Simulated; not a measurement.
Species: Pb. Configuration: [Xe] 4f14 5d9 6s2 6p2 5f1 (not the ground configuration).

Calculated with a radial shooting solver on a logarithmic mesh with Libxc functionals: Dirac Kohn-Sham, revPBE, spin-unpolarised, spherical densities, finite nucleus; open shells are shared between the two j in proportion to 2j + 1; Fermi nuclear charge, rms radius 5.5012 fm.

Energy parts (hartree):
part                       energy
total                 -20922.0893
kinetic                24328.8323
electron-nucleus      -52898.7524
Hartree                 8037.8686
exchange-correlation    -390.0378

Orbitals (lengths in bohr, moments of r in powers of bohr; r(90%) holds 90 % of the orbital's charge):
| orbital | occ. | eigenvalue (hartree) | r(90%) |
|---|---|---|---|
| 1s1/2 | 2 | -3231.420 | 0.0294 |
| 2s1/2 | 2 | -577.8903 | 0.105 |
| 2p1/2 | 2 | -555.2032 | 0.0918 |
| 2p3/2 | 4 | -474.7538 | 0.104 |
| 3s1/2 | 2 | -139.0480 | 0.256 |
| 3p1/2 | 2 | -128.7574 | 0.248 |
| 3p3/2 | 4 | -110.8073 | 0.270 |
| 3d3/2 | 4 | -93.81267 | 0.244 |
| 3d5/2 | 6 | -89.99223 | 0.251 |
| 4s1/2 | 2 | -31.82170 | 0.551 |
| 4p1/2 | 2 | -27.35715 | 0.559 |
| 4p3/2 | 4 | -22.96380 | 0.608 |
| 4d3/2 | 4 | -15.67219 | 0.632 |
| 4d5/2 | 6 | -14.85197 | 0.648 |
| 4f5/2 | 6 | -5.41367 | 0.715 |
| 4f7/2 | 8 | -5.22867 | 0.725 |
| 5s1/2 | 2 | -5.70658 | 1.21 |
| 5p1/2 | 2 | -4.17792 | 1.31 |
| 5p3/2 | 4 | -3.34948 | 1.44 |
| 5d3/2 | 3.6 | -1.22098 | 1.87 |
| 5d5/2 | 5.4 | -1.12090 | 1.94 |
| 5f5/2 | 0.428571 | -0.01620 | 23.3 |
| 5f7/2 | 0.571429 | -0.01620 | 23.3 |
| 6s1/2 | 2 | -0.72165 | 3.15 |
| 6p1/2 | 0.666667 | -0.40619 | 3.88 |
| 6p3/2 | 1.33333 | -0.32623 | 4.36 |

The highest occupied level is 5f7/2 at -0.441 eV. Summed over all electrons, <r^2> = 371.6 bohr^2, which gives a Langevin (diamagnetic) susceptibility term of -294 x 10^-6 cm^3/mol. The electron density at the nucleus is 2.738e+06 e/bohr^3. The density falls to 0.001 e/bohr^3 at r = 4.38 bohr.

The calculation behind this needed 0.27 s of wall time on one thread (processor not recorded).
